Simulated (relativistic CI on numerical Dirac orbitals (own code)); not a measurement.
Rn36+: sensitivity of the levels to the model

Base calculation: Dirac-Coulomb-Breit CI, separate exchange-only KLI orbitals for each configuration, a model potential for QED, unscaled Slater integrals.

Configuration list (outside the closed core [Ar] 3d10): 4s2.4p6.4d10.4f4, 4s2.4p6.4d9.4f5, 4s2.4p6.4d10.4f3.5s, 4s2.4p5.4d10.4f5, 4s2.4p6.4d10.4f3.5p, 4s2.4p6.4d10.4f2.5s2, 4s2.4p6.4d10.4f2.5s.5p, 4s2.4p6.4d10.4f3.5d, 4s.4p6.4d10.4f5, 4s2.4p6.4d10.4f2.5p2, 4s2.4p6.4d9.4f4.5s, 4s2.4p6.4d10.4f2.5s.5d, 4s2.4p6.4d9.4f3.5s2, 4s2.4p6.4d10.4f3.5f, 4s2.4p6.4d10.4f2.5p.5d, 4s2.4p6.4d10.4f3.5g, 4s2.4p6.4d10.4f3.6s, 4s2.4p6.4d10.4f2.5d2, 4s2.4p6.4d10.4f3.6d, 4p6.4d10.4f4.5s2. Levels of other configurations are missing.

Variants: (1) Breit term removed; (2) non-relativistic limit. Shifts of the energy above 4s2.4p6.4d10.4f4 5I_4, in cm⁻¹, for the lowest level and the first level of each name with at least 55 % of one term (blank where a level changes its place among those of its configuration and J or its character, or is not in the variant):

| Level | Base | Δ(1) | Δ(2) |
| --- | --- | --- | --- |
| 4s2.4p6.4d10.4f4 5I_4 | 0.0 | 0.0 | 0.0 |
| 4s2.4p6.4d10.4f4 5I_5 | 50272.4 | +3052.3 | -50272.4 |
| 4s2.4p6.4d10.4f4 5I_6 | 78775.3 | +5028.8 | -78775.3 |
| 4s2.4p6.4d10.4f4 5F_1 | 86314.7 | +1295.1 | -44720.1 |
| 4s2.4p6.4d10.4f4 5D_1 | 168305.2 | +850.2 |  |
| 4s2.4p6.4d10.4f4 3P_1 | 175897.3 | +4251.0 | -95086.3 |
| 4s2.4p6.4d10.4f4 3M_9 | 182477.3 | +9949.4 |  |
| 4s2.4p6.4d10.4f4 3L_8 | 182659.7 | +9234.7 | -107926.7 |
| 4s2.4p6.4d10.4f4 3I_6 | 194715.5 | +7096.9 |  |
| 4s2.4p6.4d10.4f4 3M_10 | 214589.1 | +11917.8 | -125118.3 |
| 4s2.4p6.4d10.4f4 3L_9 | 251526.2 | +12494.9 |  |

At this charge energies of transitions that change n are usually good to better than 1 %, and those within a shell (Δn = 0) to a few per cent. Terms inside the open d or f shell come out 10 to 20 % too wide with unscaled integrals.

Ionisation energy from the two ground configurations alone: base 1506.92 eV; Breit term removed 1507.32 eV. The NIST ASD value (theoretical) is 1520 eV.

LS names give the leading component of a level, which can be under half, so a name can repeat, a term be missing and a line seem to break the LS rules.

Time and hardware: 3 timed runs behind this took 14 to 20 s of wall time each, on one thread (processor not recorded).
